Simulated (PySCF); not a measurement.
In(H)3(SH2) (H₅InS), SMILES S.[InH3] (of its parts, which are bonded in the computed structure), neutral, multiplicity 1.

Geometry optimised at B3LYP-D3(BJ)/def2-TZVP. The def2 effective core potentials stand for the cores of In; spin–orbit coupling is left out.

All values below come from TDDFT-ωB97X/def2-SVPD run with PySCF.

Vertical excitations. Isolated molecule, no solvent. State labels are in the subgroup Cs.

Q: Give excitation energies, oscillator strengths and character. (An estimate is asked for; the answer gives what the named calculation found.)

A: 
```csv
state,symmetry,energy (eV),λ (nm),f,main pairs
S1,A',5.98,207,0.001,HOMO→LUMO 82 %
S2,A",6.03,206,0.000,HOMO−1→LUMO 80 %
S3,A",6.72,185,0.000,HOMO−2→LUMO+2 89 %
S4,A',7.18,173,0.163,"HOMO−2→LUMO 45 %, HOMO→LUMO+1 29 %, HOMO−2→LUMO+1 8 %"
S5,A',7.30,170,0.252,"HOMO→LUMO+1 45 %, HOMO−2→LUMO 28 %, HOMO→LUMO+3 8 %"
S6,A",7.35,169,0.253,"HOMO−1→LUMO+1 71 %, HOMO−1→LUMO+3 14 %"
S7,A",7.67,162,0.007,"HOMO→LUMO+2 54 %, HOMO→LUMO+7 12 %, HOMO−1→LUMO+5 11 %, HOMO→LUMO+4 10 %"
S8,A',7.92,157,0.023,HOMO−1→LUMO+2 94 %
S9,A",8.05,154,0.008,"HOMO→LUMO+2 40 %, HOMO−1→LUMO+5 21 %, HOMO−1→LUMO+6 16 %, HOMO→LUMO+4 9 %"
S10,A',8.28,150,0.580,"HOMO−2→LUMO+1 44 %, HOMO−2→LUMO 14 %, HOMO−2→LUMO+5 10 %, HOMO−2→LUMO+6 7 %"
T1,A',5.67,219,0,HOMO→LUMO 78 %
T2,A",5.71,217,0,HOMO−1→LUMO 77 %
T3,A",6.29,197,0,HOMO−2→LUMO+2 87 %
T4,A',6.69,185,0,"HOMO→LUMO+1 29 %, HOMO→LUMO+3 27 %, HOMO→LUMO+9 8 %, HOMO−2→LUMO 8 %"
```
Triplets are in the Tamm–Dancoff approximation, which puts them higher than full response would, so one can lie above its singlet here.
